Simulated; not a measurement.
The berkelium ion Bk+, configuration [Rn] 5f8 7s2 (not the ground configuration). Method: scalar-relativistic Kohn-Sham, PBE, spin-polarised, spherical densities, finite nucleus; open shells are filled with parallel spins first (spin-orbit coupling, left out, can overturn this in heavy ions); Fermi nuclear charge, rms radius 5.82 fm (estimated from 0.836 A^(1/3) + 0.57 fm); computed with a radial shooting solver on a logarithmic mesh with Libxc functionals.

X-ray form factor f0, the Fourier transform of the density (f0(0) = 96):

| sin(theta)/lambda (1/angstrom) | f0 (electrons) |
|---|---|
| 0.05 | 94.643 |
| 0.1 | 91.196 |
| 0.15 | 86.782 |
| 0.2 | 82.112 |
| 0.25 | 77.475 |
| 0.3 | 73.017 |
| 0.4 | 65.019 |
| 0.5 | 58.406 |
| 0.6 | 52.939 |
| 0.8 | 44.323 |
| 1 | 37.814 |
| 1.25 | 31.558 |
| 1.5 | 26.540 |
| 2 | 19.190 |

Run time: the calculation behind this took 0.29 s of wall time on one thread (processor not recorded).
